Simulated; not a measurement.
Th XV, 76 electrons, occupied as [Kr] 4d10 4f14 5s2 5p5 5d9 (not the ground configuration). Calculated with a radial shooting solver on a logarithmic mesh with Libxc functionals: Dirac Kohn-Sham, SOGGA, spin-unpolarised, spherical densities, point nucleus; open shells fill j = l - 1/2 first.

Spin-orbit splittings of the eigenvalues, e(l+1/2) - e(l-1/2), with zeta = 2 splitting/(2l+1) and mean radii in bohr:

shell  occ.  splitting (eV)  zeta (eV)  <r> j=l-1/2  <r> j=l+1/2
2p        6            3434       2289      0.04746      0.05742
3p        6           786.7      524.5       0.1430       0.1610
3d       10           161.4      64.57       0.1390       0.1443
4p        6           203.3      135.6       0.3300       0.3659
4d       10           37.68      15.07       0.3635       0.3744
4f       14           9.655      2.758       0.3656       0.3710
5p        5           49.31      32.88       0.7141       0.7844
5d        9           7.929      3.172       0.8595       0.8808
6p        0           15.33      10.22        1.381        1.485

Run time: the calculation behind this took 0.21 s (wall time) on one thread (processor not recorded).
